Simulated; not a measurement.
Results of a calculation; reference values are marked as such.
Kinetic energies: the exact non-interacting value of the Kohn-Sham orbitals and orbital-free approximations, in hartree. Species: Pd [Kr] 4d10; Te4+ [Kr] 4d10 5s2. Code: a radial shooting solver on a logarithmic mesh with Libxc functionals. Model: non-relativistic Kohn-Sham, r2SCAN, spin-polarised, spherical densities, point nucleus; meta-GGA in the generalised Kohn-Sham scheme. Every spin shell is full or empty, so the densities are truly spherical. Functionals are evaluated on that one density, not self-consistently.

\begin{tabular}{lrr}
functional & Pd & Te4+ \\ \hline
exact & 4938.13 & 6608.62 \\
Thomas-Fermi & 4670.7 & 6263.2 \\
von Weizsacker & 2110.0 & 2715.0 \\
TF + vW/9 & 4905.2 & 6564.9 \\
LC94 & 4942.2 & 6613.9 \\
Thakkar & 4912.1 & 6570.8 \\
Pearson & 4892.2 & 6549.3 \\
PG1 & 5708.9 & 7592.2 \\
DePristo-Kress & 4934.8 & 6602.9 \\
Ernzerhof & 4919.6 & 6582.9 \\
\end{tabular}

Two timed runs behind this took 0.22 s of wall time each, on one thread (processor not recorded).
